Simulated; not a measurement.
Reactions of `C[Si](F)([SiH3])Cl`.

Isolated molecules relaxed with PBE0-D4/def2-TZVP; ΔE leaves out vibrations. CCSD(T)/CBS is the MP2 limit (def2-TZVPP, def2-QZVPP) plus CCSD(T) − MP2 in def2-TZVPP, frozen cores. This one scheme is used for every species. Functionals use def2-TZVPP. def2 core potentials past Kr. For I outer-core shells are correlated without core-valence functions, which leaves a few kJ/mol of doubt a bond. One conformer a species, not always the lowest.

```
                                                           reaction  PBE0-D4 (eV)  ωB97X-V (eV)  CCSD(T)/CBS(def2) (eV)
      `C[Si](F)([SiH3])Cl` + `CNBO` → `OBN[SiH3]` + `C[Si](C)(F)Cl`         -1.31         -1.41                   -1.49
            `C[Si](F)([SiH3])Cl` + H₂O → `O[Si](F)([SiH3])Cl` + CH₄         -1.08         -1.15                   -1.12
                       `C[Si](F)([SiH3])Cl` → `C[Si]F` + `[SiH3]Cl`          2.35          2.26                    2.16
`C[Si](F)([SiH3])Cl` + `SB(S)Cl` → `C[Si]([SiH3])(Cl)Cl` + `FB(S)S`         -0.09         -0.08                   -0.03
            `C[Si](F)([SiH3])Cl` + NH₃ → `N[Si](F)([SiH3])Cl` + CH₄         -0.62         -0.65                   -0.65
             `C[Si](F)([SiH3])Cl` + BH₃ → `B[Si](C)(F)[SiH3]` + HCl          1.25          1.35                    1.34
                         `C[Si](F)([SiH3])Cl` → `C[SiH](F)[SiH2]Cl`          0.24          0.23                    0.22
                 `C[Si](F)([SiH3])Cl` + HI → `C[Si](F)(Cl)I` + SiH₄         -0.89         -0.92                   -0.98
                         `C[Si](F)([SiH3])Cl` → `F[SiH](Cl)C[SiH3]`          0.02         -0.05                   -0.09
                `C[Si](F)([SiH3])Cl` + H₂O → `C[Si](O)(F)Cl` + SiH₄         -1.17         -1.32                   -1.29
```

Largest T1 diagnostic: 0.014, for `C[Si]F`.

Wall times of runs on species here (2 to 13 atoms): PBE0-D4/def2-TZVPP single point (23 runs), 0.2 to 4.7 s each; wB97X-V/def2-TZVPP single point (23 runs), 0.5 to 11 s each; CCSD(T)/def2-QZVPP single point (9 runs), 0.95 s to 2 min each; MP2/def2-QZVPP single point (14 runs), 7.5 to 32 s each; CCSD(T)/def2-TZVPP single point (23 runs), 0.25 s to 3.9 min each; PBE0-D4/def2-TZVP vibrational analysis (21 runs), 0.8 s to 3.2 min each. They ran on 2 to 4 threads of various AMD EPYC, Arm Neoverse and Intel Xeon processors (where recorded). Some hosts were shared, so the times are rough. The program was a development build.
